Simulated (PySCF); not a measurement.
How methods differ on the ionisation energy of At⁺

At⁺ [Xe] 4f14 5d10 6s2 6p4 (3P) → At²⁺ [Xe] 4f14 5d10 6s2 6p3 (4S), as a difference of total energies. All numbers are calculated (PySCF 2.14, scalar relativity by spin-free X2C-1e, in ANO-RCC-VTZP (8s7p5d3f2g, 93 functions)). Correlated levels: valence: [Xe] 4f14 5d10 frozen; valence and next inner shell: [Kr] 4d10 4f14 frozen. The calculations carry no spin-orbit coupling.

```
                                method  ionisation energy (eV)
                                   UHF                  16.690
                                   LDA                  18.112
                                   PBE                  17.768
                                  PBE0                  17.773
                                r2SCAN                  17.708
                         MP2 (valence)                  17.365
                     SCS-MP2 (valence)                  17.436
    MP2 (valence and next inner shell)                  17.607
SCS-MP2 (valence and next inner shell)                  17.602
```

Question: How much does correlation contribute at MP2 (valence and next inner shell)?

Answer: 17.607 − (16.690) = 0.917 eV, measured against UHF.

Spin-orbit coupling is strong in these open shells (close to jj coupling). The scalar numbers leave it out and a first-order estimate fails, so it can dominate the gap to the real levels.

Errors of the correlated levels include the incompleteness of this basis and the frozen core.

For comparison: 17.88 ± 0.02 eV (semi-empirical (NIST evaluation); NIST Atomic Spectra Database, ionization energies).
